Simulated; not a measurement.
Species: PbO, charge 0, singlet. The singlet is the ground state. PbO (SMILES [Pb]=[O]).
B3LYP-D3(BJ)/def2-TZVP minimum from the program:
```
Pb
O 1 1.9216
```

Total energies in def2-TZVPP, 10 correlated electrons, 10 frozen orbitals. UHF or UKS for unpaired electrons; spin-orbit terms are left out. Cores are frozen in correlated methods (noble-gas shells, and filled d and f shells in the p block). Past Kr the def2 sets carry scalar-relativistic core potentials. Spin-orbit terms, left out, reach several kcal/mol for Br and I, and more for heavier atoms. The T1 diagnostic of OPb ([O]=[Pb], singlet) reaches 0.052 in these runs. The restricted determinant of OPb ([O]=[Pb], singlet) is unstable towards broken spin symmetry in at least one set run.

```
method    program  energy (Eh)  minus CCSDT(Q) (mEh)
--------  -------  -----------  --------------------
HF        unnamed   -266.68064                356.99
MP2       unnamed   -267.03017                  7.45
CCSD      unnamed   -267.01135                 26.28
CCSD(T)   unnamed   -267.03434                  3.29
CCSDT(Q)  unnamed   -267.03763                  0.00
```

Rough core times of the program's runs on a shared machine: CCSD(T) under 20 s, CCSDT(Q) 90 s.
